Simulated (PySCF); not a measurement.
Working out the excitation energy of Rn²⁺

Rn²⁺ [Xe] 4f14 5d10 6s2 6p4 (3P) → Rn²⁺ [Xe] 4f14 5d10 6s2 6p3 7s1 (5S). Computed with PySCF 2.14 in aug-cc-pwCVDZ-PP with ECP60MDF (6s5p4d1f, 48 functions), with scalar relativity through the core potential. Frozen: 5s2 5p6 5d10. Energies in hartree (1 hartree = 27.21139 eV):

| part | Rn²⁺ (lower) | Rn²⁺ (upper) |
| --- | --- | --- |
| UHF | -286.445824 | -286.000357 |
| CCSD correlation | -0.070901 | -0.070081 |
| (T) | -0.000789 | -0.000952 |

Q: What does Hartree-Fock give?

A: (-286.000357) − (-286.445824) = 0.445467 hartree = 12.122 eV.

Q: What do CCSD and CCSD(T) give?

A: The CCSD correlation energies differ by 0.000820 hartree = 0.022 eV and the triples by -0.000163 hartree = -0.004 eV, so CCSD gives 12.144 eV and CCSD(T) 12.140 eV.

A double-zeta basis recovers only part of the correlation energy.
